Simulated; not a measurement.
Reactions of BH$_{4}$NSSi, SMILES `SB1N[SiH2]1`.

Isolated molecules relaxed with PBE0-D4/def2-TZVP; ΔE leaves out vibrations. CBS: MP2 limit from def2 TZ/QZ plus the TZ coupled-cluster correction, frozen cores. This one scheme is used for every species. DFT in def2-TZVPP. For Br, Ge outer-core shells are correlated without core-valence functions, which leaves a few kJ/mol of doubt a bond. Scalar relativity is left out up to krypton. One conformer a species, not always the lowest.

```json
{"reaction": "`SB1N[SiH2]1` + `[F][Al]([SH])[O][SiH3]` → `[SiH3]OB1N[SiH2]1` + `[F][Al]([SH])[SH]`", "CCSD/CBS(def2) (kcal/mol)": "0.7", "B2PLYP (kcal/mol)": "1.0", "CCSD(T)/CBS(def2) (kcal/mol)": "0.6"}
{"reaction": "`SB1N[SiH2]1` + `FC[SiH2][SiH3]` → `FB1N[SiH2]1` + `[SiH3][SiH2]CS`", "CCSD/CBS(def2) (kcal/mol)": "-25.9", "B2PLYP (kcal/mol)": "-24.7", "CCSD(T)/CBS(def2) (kcal/mol)": "-25.8"}
{"reaction": "`SB1N[SiH2]1` + `[OH][Al]([OH])[Cl]` → `OB1N[SiH2]1` + `[OH][Al]([SH])[Cl]`", "CCSD/CBS(def2) (kcal/mol)": "-3.0", "B2PLYP (kcal/mol)": "-2.7", "CCSD(T)/CBS(def2) (kcal/mol)": "-2.8"}
{"reaction": "`SB1N[SiH2]1` + `CB(Cl)Br` → `ClB1N[SiH2]1` + `CB(S)Br`", "CCSD/CBS(def2) (kcal/mol)": "-1.9", "B2PLYP (kcal/mol)": "-1.7", "CCSD(T)/CBS(def2) (kcal/mol)": "-2.0"}
{"reaction": "`SB1N[SiH2]1` + `F[CH2][GeH3]` → `FCB1N[SiH2]1` + `[SH][GeH3]`", "CCSD/CBS(def2) (kcal/mol)": "-1.0", "B2PLYP (kcal/mol)": "-0.7", "CCSD(T)/CBS(def2) (kcal/mol)": "-0.4"}
{"reaction": "`SB1N[SiH2]1` + `CC(O)S` → `CB1N[SiH2]1` + `OC(S)S`", "CCSD/CBS(def2) (kcal/mol)": "17.0", "B2PLYP (kcal/mol)": "16.8", "CCSD(T)/CBS(def2) (kcal/mol)": "16.7"}
{"reaction": "`SB1N[SiH2]1` + `C[SiH](O)[SiH3]` → `B1N[SiH2]1` + `C[Si](O)([SiH3])S`", "CCSD/CBS(def2) (kcal/mol)": "-3.3", "B2PLYP (kcal/mol)": "-2.0", "CCSD(T)/CBS(def2) (kcal/mol)": "-3.4"}
{"reaction": "`SB1N[SiH2]1` + `C[SiH2]S[SiH3]` → `C[SiH2]B1N[SiH2]1` + `[SiH3]SS`", "CCSD/CBS(def2) (kcal/mol)": "42.7", "B2PLYP (kcal/mol)": "42.7", "CCSD(T)/CBS(def2) (kcal/mol)": "42.5"}
```

Largest T1 diagnostic: 0.014, for `B1N[SiH2]1`.

Wall times of runs on species here (6 to 13 atoms): PBE0-D4/def2-TZVPP single point (25 runs), 1.1 to 5.5 s each on 2 to 4 threads; PBE0-D4/def2-TZVP relaxation (25 runs), 8.5 to 57 s each on 2 to 4 threads, plus one NVIDIA H100 GPU for one of the runs; CCSD(T)/def2-TZVPP single point (25 runs), 4.6 s to 4.6 min each on 2 to 4 threads, plus one NVIDIA H100 GPU for 3 of the runs; PBE0-D4/def2-TZVP vibrational analysis (19 runs), 33 s to 3.1 min each on 2 to 4 threads, plus one NVIDIA H100 GPU for one of the runs. They ran on various AMD EPYC, Arm Neoverse and Intel Xeon processors (where recorded). Some hosts and some GPUs were shared with other jobs. The program was a development build.
